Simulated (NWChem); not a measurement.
|  | SMILES | formula | geometry optimised at |
|---|---|---|---|
| A | C=C(C(=C)F)F | C4H4F2 | PBE0/def2-SVP |
| B | [F][Y]([F])[F] | YF3 | PBE-D3(BJ)/def2-SVP |
| C | C=C(F)/C=C\F | C4H4F2 | PBE0/def2-SVP |
| D | CC(F)=C=CF | C4H4F2 | PBE0/def2-SVP |

Question: Rank by dipole moment, lowest first, as NWChem gives it at PW6B95/def2-SVP; def2 core potentials past Kr. Flexible species stand in one conformer each, which need not be the lowest.

Answer: A (0.00 D), B (1.24 D), D (2.10 D), C (2.44 D)
